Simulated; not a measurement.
All-electron atom: the terbium ion Tb3+ in [Xe] 4f8 (the NIST ground configuration).

Calculated with a radial shooting solver on a logarithmic mesh with Libxc functionals: non-relativistic Kohn-Sham, PBEsol, spin-polarised, spherical densities, point nucleus; open shells are filled with parallel spins first (spin-orbit coupling, left out, can overturn this in heavy ions); relativity is left out, which matters for an element this heavy.

Energy parts (hartree):
| part | energy |
|---|---|
| total | -11224.7076 |
| kinetic | 11221.1317 |
| electron-nucleus | -26591.5933 |
| Hartree | 4387.2182 |
| exchange-correlation | -241.4642 |

Orbitals (lengths in bohr, moments of r in powers of bohr; <r^-3> diverges for s and p1/2; r(max) is where P^2 peaks; r(90%) holds 90 % of the orbital's charge):
orbital  occ.  eigenvalue (hartree)  <r^-3>  r(90%)      <r^2>   r(max)
1s down     1             -1787.359       -  0.0415  0.0007282  0.01548
1s up       1             -1787.359       -  0.0415  0.0007282  0.01548
2s up       1             -286.4192       -   0.152    0.01156  0.08474
2s down     1             -286.4151       -   0.152    0.01156  0.08473
2p up       3             -272.8060    9396   0.136   0.008591  0.06593
2p down     3             -272.8036    9397   0.136   0.008590  0.06593
3s up       1             -64.15244       -   0.374    0.07466   0.2357
3s down     1             -64.04117       -   0.373    0.07453   0.2356
3p up       3             -58.05877    1922   0.366    0.06980   0.2231
3p down     3             -57.95736    1926   0.366    0.06966   0.2230
3d up       5             -46.69011   329.9   0.338    0.05561   0.1778
3d down     5             -46.61660   330.7   0.338    0.05546   0.1777
4s up       1             -13.43267       -   0.827     0.3746   0.5369
4s down     1             -13.23281       -   0.827     0.3750   0.5368
4p up       3             -11.03528   426.3   0.856     0.3946   0.5416
4p down     3             -10.83633   424.9   0.857     0.3953   0.5416
4d up       5              -6.74967   61.86   0.933     0.4481   0.5472
4d down     5              -6.55279   61.52   0.936     0.4503   0.5473
5s up       1              -2.58584       -    1.98      2.127    1.244
5s down     1              -2.50519       -    2.01      2.191    1.258
5p up       3              -1.91854   61.38    2.22      2.632    1.351
5p down     3              -1.85516   57.76    2.26      2.728    1.371
4f up       7              -1.48651   9.607    1.32     0.7833   0.5383
4f down     1              -1.30769   9.278    1.39     0.8523   0.5412
5d up       0              -0.94685   5.098    3.11      4.932    1.733
5d down     0              -0.91784   4.663    3.19      5.188    1.775
6s up       0              -0.78982       -    4.53      11.41    2.977
6s down     0              -0.77813       -    4.58      11.70    3.020

The highest occupied level is 4f down at -35.584 eV. The spin density at the nucleus is 0.105 e/bohr^3 (1s 0.003, 2s -0.427, 3s -4.518, 4s 1.247, 5s 3.801). Spin moment in Bohr magnetons: 6. The electron density at the nucleus is 1.955e+05 e/bohr^3.

Run time: the calculation behind this took 0.33 s of wall time on one thread (processor not recorded).
